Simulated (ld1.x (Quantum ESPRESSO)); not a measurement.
## What one change does to a pseudopotential (polonium, TM)

Po, norm-conserving Troullier–Martins (Kleinman–Bylander form), made with ld1.x (Quantum ESPRESSO) 7.5 (PBE, scalar-relativistic). Core [Xe] 4f14 5d10, reference 6s2 6p4. Waves: 6s (bound): rc 1.40 bohr; 6p (bound): rc 2.25 bohr; 6d channel at 0.45 Ry: rc 1.90 bohr. Local part: all-electron potential smoothed inside 1.15 bohr (lloc = -1). Core correction: a·sin(br)/r model core, default radius (core density twice the valence density).

Change: reference 6s2 6p3.

Cutoffs: the cutoffs (Ry, on a coarse ladder) from which the occupation-weighted sum of valence levels, in a spherical-Bessel basis at the reference potential, stays within 10 and 1 mRy of its value at 400 Ry; they do not see the model core or the augmentation charge, which bear on the density cutoff. Errors are all-electron minus pseudo energies relative to the spin-unpolarised reference configuration.

Q: What does the change do?

A: The potential gets harder (60 Ry and 180 Ry → 70 Ry and 180 Ry); both files keep a bound ghost (d, p, s).

| quantity | base | changed |
| --- | --- | --- |
| cutoff, loose | 60 Ry | 70 Ry |
| cutoff, tight | 180 Ry | 180 Ry |
| bound ghosts | d, s, p | s, p, d |
| largest error over its own tests, meV | -420 | -319 |
| s: phases at 2.46 bohr within 0.05 rad from the reference energy up to (Ry; the scan ends near 5) | 1.1 | 0.5 |
| p: phases at 2.46 bohr within 0.05 rad from the reference energy up to (Ry; the scan ends near 5) | 2.8 | 2.3 |
| d: phases at 2.46 bohr within 0.05 rad from the reference energy up to (Ry; the scan ends near 5) | 1.2 | 1.0 |

 A true bound ghost makes a file unfit for plane-wave use even where its test errors are small: the radial tests pick states by their node count and pass the ghost by.

The phases are scanned on a grid, which can step over a narrow ghost, so a range of agreement may be shorter than given.

Time and hardware: of two timed runs behind this, the shorter took 1.3 s of wall time and the longer 1.8 s, on one thread (processor not recorded).
